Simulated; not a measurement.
C2H6AlN can be A, `C=[C](N)[AlH2]`, or B, `C[CH]1[NH][AlH]1`.

Program: an electronic-structure code. Geometries: PBE0-D4/def2-TZVP. ΔE: electronic, gas phase. CBS: MP2 limit from def2 TZ/QZ plus the TZ coupled-cluster correction, frozen cores. DFT in def2-TZVPP. B3LYP here is the variant with VWN-RPA as its local correlation; programs differ in this. One conformer a species, not always the lowest.

A:

Z-matrix (Å, degrees):
```
C
C 1 1.348
H 1 1.090 2 122.9
H 1 1.083 2 120.6 3 179.2
N 2 1.380 1 123.0 3 -2.8
Al 2 1.946 1 113.7 3 179.3
H 5 1.004 2 117.8 1 159.5
H 5 1.009 2 117.9 1 16.9
H 6 1.583 2 117.9 1 3.6
H 6 1.592 2 120.2 1 -175.0
```

B:

```xyz
10

C    -0.923   -0.541   -0.809
C     0.194    0.362   -0.349
N     1.185   -0.238    0.610
Al    0.430    1.076    1.428
H    -1.665    0.018   -1.386
H    -0.545   -1.345   -1.457
H    -1.437   -1.017    0.031
H     0.668    0.861   -1.201
H     1.744   -1.030    0.340
H     0.349    1.854    2.793
```

Task: Which isomer does CCSD(T)/CBS put lower? Give the gap. (Estimate.)

Result: the program gave: A, by 3.6 kcal/mol.

Task: Give E(B) − E(A) in kcal/mol with LDA (SPW92), B3LYP, BLYP-D4, PBE0-D4, CCSD(T)/def2-TZVPP, PBE-D4, B3LYP-D4. (Best estimate.)

Result: The calculation gave: LDA (SPW92) 0.3, B3LYP 6.8, BLYP-D4 7.3, PBE0-D4 3.6, CCSD(T)/def2-TZVPP 4.0, PBE-D4 3.5, B3LYP-D4 7.0. None reverses the order clearly.

Task: Does the order hold for the free energy at 298.15 K (harmonic terms from PBE0-D4)? (An estimate is asked.)

Result: Computed: Yes: G(B) − G(A) = +6.7 kcal/mol, for one conformer each.

Largest T1 diagnostic: 0.014.

Leaving LDA and LC-ωPBE aside and taking each functional with its dispersion term where it has one, the values, not all of them listed here, spread over 5.0 kcal/mol, from PBE-QIDH to BHLYP-D4. LDA lies −3.1 kcal/mol from PBE without D4. In def2-TZVPP, CCSD(T) changes the Hartree–Fock value by −8.2 kcal/mol (the triples alone add −0.4 kcal/mol) and MP2 changes it by −10.3 kcal/mol.

Wall-clock times of runs on species here (10 atoms): BLYP-D4/def2-TZVPP single point (2 runs), 1.6 to 2.6 s each; LC-wPBE/def2-TZVPP single point (2 runs), 1.9 to 3.2 s each; PBE0-D4/def2-TZVPP single point (2 runs), 2 to 3.4 s each; B3LYP-D4/def2-TZVPP single point (2 runs), 3.1 to 5.5 s each; PBE0-D4/def2-TZVP relaxation (2 runs), 17 to 33 s each; PBE0-D4/def2-TZVP vibrational analysis (2 runs), 91 s to 2.6 min each. They ran on 2 threads of Arm Neoverse V1 or Intel Xeon Platinum 8581C. The hosts were shared, so the times are rough. The program was a development build.
